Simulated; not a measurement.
Cr₂C₂, relaxed as a quintet with UKS PBE-D4/def2-SVP, starting from the PBE-D4/def2-SVP geometry of the neutral singlet. Force threshold 0.02 eV/Å.

At PBE-D4/def2-SVP a triplet of charge 0 lies 0.77 eV below the quintet, each at its own geometry. The structure comes from a short search, and lower isomers may exist.

Start:

```
atom   x (Å)   y (Å)   z (Å)
 Cr1  -0.369  -1.051   0.555
 Cr2   0.232  -0.713  -0.993
  C3   0.419   0.719   0.764
  C4  -0.282   1.044  -0.326
```

**Question.** Estimate the energy that the relaxation releases and the steps that it takes.

**Answer.** 36.8 kJ/mol, in 9 steps; 8 s on 4 threads of AMD EPYC 9R45 on a shared host. No frequencies were taken in this run, so the end may be a saddle point.

**Question.** Does the start keep its bonding and symmetry?

**Answer.** By distances, no bond broke or formed. The bond that changes most is Cr1–C4, from 2.27 to 2.08 Å (atoms count from 1). Point group C2 at the start, C2v at the end, both within 0.05 Å.

**Question.** Predict the relaxed structure.

**Answer.** 
```csv
atom,x (Å),y (Å),z (Å)
Cr1,-0.575,-0.993,0.547
Cr2,0.444,-0.696,-0.966
C3,0.614,0.717,0.554
C4,-0.484,0.973,-0.135
```
Bond lengths (bridged metal pairs left out): 4 × C–Cr 2.08 Å; 1 × Cr–Cr 1.85 Å; 1 × C–C 1.32 Å.
